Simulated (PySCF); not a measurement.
## Two-photon absorption: SMILES CC(C)=CCNC=O, C$_{6}$H$_{11}$NO

Geometry:
```csv
atom,x (Å),y (Å),z (Å)
C1,-2.237,-0.141,-1.373
C2,-1.261,-0.004,-0.241
C3,-1.810,0.729,0.945
C4,-0.040,-0.522,-0.327
C5,1.044,-0.487,0.708
N6,2.155,0.342,0.266
C7,3.383,-0.152,0.038
O8,3.724,-1.294,0.217
H9,-1.819,-0.726,-2.188
H10,-2.515,0.841,-1.754
H11,-3.147,-0.628,-1.024
H12,-2.566,0.118,1.440
H13,-1.045,0.982,1.672
H14,-2.294,1.649,0.619
H15,0.250,-1.021,-1.242
H16,1.459,-1.490,0.845
H17,0.681,-0.121,1.671
H18,1.949,1.305,0.052
H19,4.078,0.628,-0.330
```

Theory: TDDFT wB97X-D/def2-SVPD excited states, vertical, gas phase in PySCF. Geometry: GFN2-xTB.

(1) How strongly do the lowest singlets absorb one photon, and two photons of half the energy?

Answers

(1) δ for parallel linear polarisation; σ at the peak of a Lorentzian of half width 0.1 eV, single beam; Ω is circular over linear.
```csv
state,E (eV),f,photon λ (nm),δ (au),σ (GM),Ω,main
S1,5.85,0.003,424,0.3,0.00,1.48,"HOMO−1→LUMO+3 0.23, HOMO−1→LUMO+2 0.13"
S2,6.86,0.202,361,16.9,0.29,1.50,"HOMO→LUMO 0.65, HOMO−1→LUMO 0.13"
S3,6.97,0.349,356,15.4,0.27,1.49,"HOMO→LUMO+1 0.67, HOMO−1→LUMO 0.13"
S4,7.28,0.172,341,32.5,0.63,0.97,"HOMO−2→LUMO 0.27, HOMO−1→LUMO 0.16"
S5,7.33,0.015,338,45.6,0.90,0.55,"HOMO→LUMO+2 0.36, HOMO−1→LUMO 0.19"
```

Among these, the strongest one-photon state is S3, the strongest two-photon state S5, with a dipole change of 1.5 D (relaxed, norm of the difference vector).

The PySCF run behind this (19 atoms in its input) needed 60 s on one thread of Arm Neoverse V2. The host was shared, so the time is rough.
